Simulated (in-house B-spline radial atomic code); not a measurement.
## CAM-B3LYP excitations of Lr⁺

Method: CAM-B3LYP. Computed with a B-spline radial code for spherical atoms: linear response of the closed shell [Rn] 5f14 7s2 with the functional's adiabatic kernel; scalar-relativistic (spin-free one-electron X2C), finite nucleus, no spin-orbit coupling, no double excitations, S, P, D and F terms only; shells from n = 5 respond. Only terms of natural parity with L up to 3 were computed.

Spin-orbit coupling is strong here, so these LS terms don't match observed levels.

Command:
```bash
python run_td.py task.json out
```
Settings (radii: box in bohr, nucleus in fm):
```
Z                        103
electrons                102
configuration            [Rn] 5f14 7s2
hamiltonian              x2c
method                   camb3lyp
box_radius               41.61
rms_radius               5.94651
intervals                73
```

Run time, properties included: 5 s on 1 thread of Intel(R) Xeon(R) Platinum 8259CL CPU @ 2.50GHz (Skylake/Cascade Lake), with other jobs on the host.

The lowest states, in the order of their Tamm-Dancoff energies; the method's threshold (minus the highest occupied level) is 13.245 eV. Labels give the largest channel, * marks a mixed state, and oscillator strengths are full-response dipole values. Semilocal kernels can invert the small singlet-triplet splittings of Rydberg terms. Energies in eV:

```tsv
state	full response	Tamm-Dancoff	oscillator strength
7s → 6d 3D	2.755	2.814	-
7s → 6d 1D	3.793	3.871	-
7s → 7p 3P	?	?	-
7s → 7p 1P	6.046	6.170	2.06
7s → 8s 3S	8.182	8.184	-
7s → 8s 1S	8.433	8.449	-
7s → 7d 1D	9.416	9.418	-
7s → 7d 3D	9.498	9.500	-
7s → 8p 3P	9.687	9.692	-
7s → 8p 1P	9.791	9.807	0.064
7s → 6f 1F	10.495	10.496	-
7s → 6f 3F	10.567	10.568	-
7s → 9s 3S	10.611	10.612	-
7s → 9s 1S	?	?	-
```

(1) Where does 7s → 7p 3P lie?

(2) Where does 7s → 9s 1S lie?

(3) How large is the singlet-triplet splitting of 7s → 6d (D terms) in Tamm-Dancoff?

(4) What polarisabilities and dispersion coefficient does the method give?

Results:

(1) At 4.772 eV in full response, 4.819 eV in Tamm-Dancoff.

(2) At 10.693 eV in full response, 10.699 eV in Tamm-Dancoff.

(3) 1.06 eV, from the unrounded values.

(4) Dipole 49.27 bohr³, quadrupole 668.4 bohr⁵, C6 508.8 hartree·bohr⁶ for two such species.
